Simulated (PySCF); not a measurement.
## Se(GeH3)2: computed shieldings and shifts

Se(GeH3)2, Ge2H6Se, point group C1.

Geometry (Å), atoms numbered from 1 in this order:
```xyz
9

Se    0.027   -0.023   -1.627
Ge    1.756   -0.021   -0.026
H     3.067    0.067   -0.822
H     1.710   -1.316    0.804
H     1.605    1.195    0.906
Ge   -1.725    0.005   -0.052
H    -3.018   -0.183   -0.859
H    -1.745    1.351    0.695
H    -1.545   -1.144    0.957
```

GIAO calculations in PySCF on the PBE0-D3(BJ)/def2-SVP structure: isolated species, non-relativistic, equivalent atoms averaged; basis pcSseg-1 (pcSseg-2 on Ge).

(1) Give the isotropic shieldings (ppm) with B3LYP, PBE, PBE0.

(2) And the chemical shifts, against references computed in the same way?

(3) Which part of the shielding of Se1 depends on the functional?

(4) What couplings does PBE/pcJ-1 (pcSseg-1 on Ge, pcSseg-1 on Se) give?

## Answers

(1) 
```csv
atoms,environment,B3LYP,PBE,PBE0
Se1,selenium bonded to 2 Ge,2311,2293,2403
Ge2/Ge6,"germanium bonded to Se, 3 H",1461,1445,1505
H3/H4/H5/H7/H8/H9,hydrogen on a germanium bonded to Se,26.65,26.29,26.50
HOMO–LUMO gap (eV),–,5.92,4.45,6.40
```

(2) 
```csv
atoms,"nucleus, reference",B3LYP,PBE,PBE0
Se1,"⁷⁷Se, Me2Se",-630,-624,-633
H3/H4/H5/H7/H8/H9,"¹H, TMS",4.73,4.91,4.77
```

(3) Diamagnetic: B3LYP 2997, PBE 2997, PBE0 2997 ppm; paramagnetic: B3LYP -687, PBE -703, PBE0 -594 ppm. The diamagnetic part, set mainly by inner electrons, hardly moves; the paramagnetic part goes with low-lying magnetically allowed excitations and carries the spread.

(4) ²J(H3,H4) = 13.5 Hz (averaged over equivalent pairs; isotopes ¹H).

Relativistic effects, spin–orbit coupling among them, are left out; they matter for Ge, Se and for the light atoms bonded to it.

Cost: 4 timed runs behind this (inputs of 9 atoms) needed 60 to 88 s of wall time each, on one thread of Intel Xeon at 2.5 GHz. For example: B3LYP/pcSseg-1 Ge:pcSseg-2 NMR shielding, 60 s; PBE/pcSseg-1 Ge:pcSseg-2 NMR shielding, 81 s; PBE0/pcSseg-1 Ge:pcSseg-2 NMR shielding, 88 s. This isn't a like-for-like benchmark. The hosts were shared with other jobs.
